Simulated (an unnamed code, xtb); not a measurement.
PBE against PBE0 for C3H5Ga (SMILES [GaH2][CH]1C=C1), multiplicity 1. Each level is taken at its own relaxed geometries (xtb for GFN2-xTB; the unnamed code for the rest; where no basis is named, def2-TZVP; DFT functionals carry a dispersion term only where D3 is named).

The structure compared is the lowest at PBE0 among those that both levels reach and that pass the checks made (modes over 15 cm⁻¹, clear bonding, no singlet with degenerate open orbitals and, where defined, T1 under 0.022 for singlets or 0.03 for open shells and <S²> within 0.1 of the pure value). Its geometry at PBE0:

```xyz
9

Ga     1.4511    -0.6568    -0.5371
C     -0.3930    -0.4562     0.0933
C     -1.2062     0.7988    -0.2088
C     -0.8034     0.6991     1.0012
H      2.3222     0.6449    -0.7192
H      2.0740    -2.0673    -0.8615
H     -0.9726    -1.3764     0.2103
H     -1.7330     1.3300    -0.9821
H     -0.7391     1.0839     2.0040
```
Charge 0, spin multiplicity 1.

| quantity | GFN2-xTB | PBE | PBE0 | PBE − PBE0 |
|---|---|---|---|---|
| shortest C–C bond (Å) | 1.293 | 1.290 | 1.279 | +0.011 |
| longest C–C bond (Å) | 1.523 | 1.538 | 1.526 | +0.012 |
| mean C–Ga bond (Å) | 2.017 | 1.971 | 1.959 | +0.012 |
| mean C–H bond (Å) | 1.076 | 1.089 | 1.082 | +0.007 |
| mean Ga–H bond (Å) | 1.590 | 1.586 | 1.576 | +0.009 |
| highest mode (cm⁻¹) | 3226 | 3233 | 3326 | -93 |
| harmonic zero-point energy (kcal/mol) | 33.96 | 35.57 | 36.91 | -1.34 |

The ab initio and DFT runs are restricted. Only some starts were tried; other isomers or loose complexes may lie lower. Modes are matched by rank, not by symmetry. 

PBE0 is itself an approximate functional, so these are differences between two approximations. Differences are taken before rounding.
The multiplicity was held at 1; other spin states were not compared, and one may lie lower.
Bonds are judged by distance (1.2 times the sum of covalent radii, 1.32 for bridging hydrogen, 1.5 where pieces are held stiffly; atoms across a flat four-ring of two O, N, S or halogen bridges, and doubly bridged s-block atoms, are not joined).
